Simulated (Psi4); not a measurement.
F3MoO (SMILES [O]=[Mo+]([F])([F])[F]), charge +1, singlet, at a GFN2-xTB geometry (such geometries of metal compounds can be far from the true shape) (the multiplicity is a formal guess) (core potentials on Mo).

Here is a job for Psi4.
```
memory 2 GB

molecule mol {
1 1
Mo    0.010061    0.005173   -0.011636
O     1.014249    0.521513   -1.172991
F     0.937270   -0.852367    1.142779
F    -1.156663   -1.013186   -0.739280
F    -0.729115    1.377843    0.693462
}

set {
  basis def2-svp
  reference uks
}

energy('m06-2x')
print_variables()
```

**Question.** Give the number of basis functions at the level M06-2X/def2-SVP (Psi4 1.11).

**Answer.** 87

**Question.** Give the total energy at the level M06-2X/def2-SVP.

**Answer.** -442.1790 Eh

**Question.** Roughly what does it cost on one core?

**Answer.** around 15 core-seconds (rough).
